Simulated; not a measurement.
Ionisation ladder of neodymium, from Nd to Nd21+. Each ion is in the ground configuration listed by NIST, and IE = E(next ion) - E(this ion). Calculated with a radial shooting solver on a logarithmic mesh with Libxc functionals: scalar-relativistic Kohn-Sham, PBE, spin-unpolarised, spherical densities, point nucleus.

species,configuration,E (hartree),"IE, Delta-SCF (eV)",-e(HOMO) (eV),HOMO,<r> HOMO (bohr),"IE, NIST (eV)",kind,error (eV)
Nd,[Xe] 4f4 6s2,-9623.9843,5.799,1.753,4f,1.13,5.525,exp.,+0.274
Nd+,[Xe] 4f4 6s1,-9623.7712,10.786,7.648,4f,1.11,10.78,semi-emp.,+0.003
Nd2+,[Xe] 4f4,-9623.3749,22.449,14.575,4f,1.09,22.09,semi-emp.,+0.359
Nd3+,[Xe] 4f3,-9622.5499,40.116,30.783,4f,0.973,40.60,semi-emp.,-0.484
Nd4+,[Xe] 4f2,-9621.0756,69.342,49.764,4f,0.900,-,,-
Nd5+,[Kr] 4d10 4f2 5s2 5p5,-9618.5274,83.275,65.253,4f,0.881,84,theory,-0.725
Nd6+,[Kr] 4d10 4f2 5s2 5p4,-9615.4671,97.660,81.446,4f,0.864,99,theory,-1.340
Nd7+,[Kr] 4d10 4f2 5s2 5p3,-9611.8781,112.45,98.296,4f,0.848,114,theory,-1.6
Nd8+,[Kr] 4d10 4f2 5s2 5p2,-9607.7457,127.60,115.76,4f,0.833,136,theory,-8.4
Nd9+,[Kr] 4d10 4f2 5s2 5p1,-9603.0564,143.08,133.82,4f,0.818,152,theory,-8.9
Nd10+,[Kr] 4d10 4f2 5s2,-9597.7983,165.70,152.43,4f,0.804,168,theory,-2.3
Nd11+,[Kr] 4d10 4f1 5s2,-9591.7089,193.23,179.18,4f,0.772,195,theory,-1.8
Nd12+,[Kr] 4d10 5s2,-9584.6080,225.99,216.92,5s,1.22,221,theory,+5.0
Nd13+,[Kr] 4d10 5s1,-9576.3029,244.52,235.26,5s,1.21,243.0,semi-emp.,+1.5
Nd14+,[Kr] 4d10,-9567.3169,391.60,375.45,4d,0.665,389,theory,+2.6
Nd15+,[Kr] 4d9,-9552.9259,424.65,408.16,4d,0.656,420,theory,+4.6
Nd16+,[Kr] 4d8,-9537.3204,458.39,441.56,4d,0.647,453,theory,+5.4
Nd17+,[Kr] 4d7,-9520.4750,492.80,475.66,4d,0.638,489,theory,+3.8
Nd18+,[Kr] 4d6,-9502.3648,527.88,510.41,4d,0.630,522,theory,+5.9
Nd19+,[Kr] 4d5,-9482.9656,563.61,545.83,4d,0.622,562,theory,+1.6
Nd20+,[Kr] 4d4,-9462.2534,599.96,581.88,4d,0.614,602,theory,-2.0
Nd21+,[Kr] 4d3,-9440.2051,636.94,618.56,4d,0.607,638,theory,-1.1

Reference values: NIST Atomic Spectra Database (exp. = measured, semi-emp. = semi-empirical, theory = theoretical value adopted there). Errors are taken from the NIST values before rounding. The ionisation energy per charge of the ion left behind rises most, in proportion, at Nd14+ ([Kr] 4d10), from 17.466 to 26.107 eV. Against the entries that are not theoretical the mean signed error is +1.2 % and the largest +5.0 %. Spin polarisation and multiplet splitting are left out, so open shells lie too high by an amount that depends on their filling. Spin-orbit splitting is averaged out at the scalar-relativistic level.

Beside tabulated values, note that spin-unpolarised runs miss the spin-polarisation part of the exchange energy of open shells. No tabulated value is given for the 4+ ions of Nd, Pm and Eu to Yb, where it belongs to another shell than the one emptied here.

Cost: 23 timed runs behind this took 0.12 to 0.17 s of wall time each (median 0.14 s), on one thread (processor not recorded).
